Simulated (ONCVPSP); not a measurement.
Th (Z = 90), ONCV: configuration errors across variants

ONCVPSP 4.0.1 input, shortened (lines: element, Z, core and valence counts, functional; n l f; lmax; l rc ep ncon nbas qcut; lloc lpopt rc5 dvloc0; l nproj debl; icmod fcfact rcfact), PBE, scalar-relativistic:

```
  Th 90.00   14    3        4      upf
    1    0    2.00
    2    0    2.00
    2    1    6.00
    3    0    2.00
    3    1    6.00
    3    2   10.00
    4    0    2.00
    4    1    6.00
    4    2   10.00
    4    3   14.00
    5    0    2.00
    5    1    6.00
    5    2   10.00
    6    0    2.00
    6    1    6.00
    6    2    2.00
    7    0    2.00
    3
    0    3.50    0.00    5   10    1.70
    1    2.85    0.00    4    7    4.20
    2    3.55    0.00    4    8    4.10
    3    2.75    0.12    4    8    4.10
    4    5    2.05    2.00
    0    3    2.70
    1    2    3.00
    2    2    2.20
    3    2    3.70
    3    4.75    1.30
```

In the f channel the program set the typed energies aside and used -0.140, 3.560 Ha.

All-electron excitation energies from the reference (eV): (1) 6p6 6d2 7s1 6.886; (2) 6p6 6d2 7s0 19.070; (3) 6p6 6d1 7s0 37.888; (4) 6p6 6d3 7s0 7.799.

5 further variants failed, have other tests or too few solved ones, and are left out.

Errors AE − PS in meV (a dash: test not solved or not reliable):

```tsv
change	(1)	(2)	(3)	(4)	bound ghosts	GHOST(+) flags above zero
base	-5.5	-17	+38	-51	none	s
core correction Teter function, fcfact 4.75, rcfact 1.7	-15	-104	-221	-83	none	s
p: ncon 3, nbas 6	-5.4	-17	+39	-51	none	s
d: rc 4.9	-9.0	-39	+37	-41	none	s
d: nbas 7	-5.5	-17	+38	-52	none	s
core correction Teter function, fcfact 6.6, rcfact 1.3	-5.6	-19	+33	-52	none	s
```

(1) Give the same row for: all radii but the core radius scaled by about 1.10 (s 3.84, p 3.12, d 3.88, f 3.02 bohr); local potential polynomial inside 2.24 bohr (lpopt 5, dvloc0 2 Ha).

## Answers

(1) -5.3, -18, +33, -45; bound ghosts: none; GHOST(+) flags above zero: s, f.

Cost: 7 timed runs behind this took 4.9 to 5.2 s of wall time each (median 4.9 s), on one thread (processor not recorded).
